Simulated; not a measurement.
Trial structure: C3H11Si2, drawn as C[SiH2][CH]C[SiH3].

```xyz
16

Si    -1.2234     0.3874    -0.8152
C      0.0334    -1.0119    -0.7695
C      1.0675    -0.8581     0.3439
Si     2.4121     0.3536    -0.1411
C     -2.2391     0.3989     0.7521
H     -2.1211     0.1786    -1.9604
H     -0.5478     1.6826    -0.9740
H     -0.5178    -1.9670    -0.6395
H      0.5932    -0.5408     1.2960
H      1.5565    -1.8400     0.5141
H      3.4531     0.3610     0.8970
H      3.0040    -0.0582    -1.4225
H      1.8543     1.7075    -0.2669
H     -3.0287     1.1738     0.6724
H     -2.7097    -0.5954     0.8945
H     -1.5866     0.6282     1.6190
```
Charge 0, spin multiplicity 2.

Problem. What does the optimisation end at, by PBE-D3(BJ)/def2-TZVP, unrestricted as run?

Solution. After 36 energy evaluations the energy has fallen by 56.2 kJ/mol and the intended bonds are there. The end point (C1): very flat minimum (lowest mode 13 cm⁻¹; its symmetry is not resolved).

Final geometry:
Bond lengths (Å): Si1–C2 1.851, Si1–C5 1.889, Si1–H6 1.499, Si1–H7 1.502, C2–C3 1.482, C2–H8 1.095, C3–Si4 1.913, C3–H9 1.102, C3–H10 1.104, Si4–H11 1.500, Si4–H12 1.495, Si4–H13 1.493, C5–H14 1.100, C5–H15 1.099, C5–H16 1.099; angles (°): C2–Si1–C5 112.6, C2–Si1–H6 109.6, C2–Si1–H7 108.5, C5–Si1–H6 109.0, C5–Si1–H7 108.2, H6–Si1–H7 108.8, Si1–C2–C3 124.2, Si1–C2–H8 119.8, C3–C2–H8 116.0, C2–C3–Si4 108.1, C2–C3–H9 113.3, C2–C3–H10 113.3, Si4–C3–H9 106.9, Si4–C3–H10 106.6, H9–C3–H10 108.2, C3–Si4–H11 110.9, C3–Si4–H12 109.1, C3–Si4–H13 109.6, H11–Si4–H12 108.9, H11–Si4–H13 109.1, H12–Si4–H13 109.2, Si1–C5–H14 110.4, Si1–C5–H15 110.9, Si1–C5–H16 110.8, H14–C5–H15 108.3, H14–C5–H16 108.2, H15–C5–H16 108.2.

Another start of this set ends 84.0 kJ/mol lower at this level (C[SiH]C[SiH2]C; C1). At the end point <S²> = 0.75. Bonds are judged by distance (1.2 times the sum of covalent radii, 1.32 for bridging hydrogen, 1.5 where pieces are held stiffly; atoms across a flat four-ring of two O, N, S or halogen bridges, and doubly bridged s-block atoms, are not joined).
